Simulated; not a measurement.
Q: Ts III, configuration [Rn] 5f14 6d9 7s2 7p4 (not the ground configuration). All-electron calculation, scalar-relativistic Kohn-Sham, PBE, spin-polarised, spherical densities, finite nucleus; open shells are filled with parallel spins first (spin-orbit coupling, left out, can overturn this in heavy ions); Fermi nuclear charge, rms radius 6.13 fm (estimated from 0.836 A^(1/3) + 0.57 fm). Program: a radial shooting solver on a logarithmic mesh with Libxc functionals. Some entries of the table are withheld. Estimate them.

orbital,occ.,eigenvalue (eV),r(max) (bohr)
1s up,1,-217299.9,0.004617
1s down,1,-217299.9,0.004617
2s up,1,-45297.45,0.03127
2s down,1,-45297.37,0.03127
2p up,3,-32845.23,0.02996
2p down,3,-32845.14,0.02996
3s up,1,-12301.20,0.09150
3s down,1,-12301.15,0.09150
3p up,3,-9000.901,0.1018
3p down,3,-9000.854,0.1018
3d up,5,-7185.235,0.08482
3d down,5,-7185.170,0.08482
4s up,1,-3621.577,0.2033
4s down,1,-3621.495,0.2033
4p up,3,-2556.147,0.2319
4p down,3,-2556.075,0.2319
4d up,5,-1866.977,0.2351
4d down,5,-1866.894,0.2351
4f up,7,-1251.867,0.1973
4f down,7,-1251.787,0.1973
5s up,1,-1008.146,0.4031
5s down,1,-1007.976,0.4031
5p up,3,-649.3557,0.4683
5p down,3,-649.2056,0.4683
5d up,5,-393.7127,0.5135
5d down,5,-393.5555,0.5136
6s up,1,-228.9991,0.7830
6s down,1,-228.5327,0.7826
5f up,7,-163.1834,0.5553
5f down,7,-162.9549,0.5552
6p up,3,(1),0.9527
6p down,3,(2),0.9520
6d up,5,-52.9042,1.172
6d down,4,-51.8956,1.170
7s up,1,-44.6336,1.649
7s down,1,-43.2418,1.642
7p up,3,(3),2.212
7p down,1,(4),2.210

A: 
(1) 6p up eigenvalue (eV): -125.6853
(2) 6p down eigenvalue (eV): -124.9536
(3) 7p up eigenvalue (eV): -23.3935
(4) 7p down eigenvalue (eV): -21.8546

Time and hardware: the calculation behind this took 0.49 s of wall time on one thread (processor not recorded).
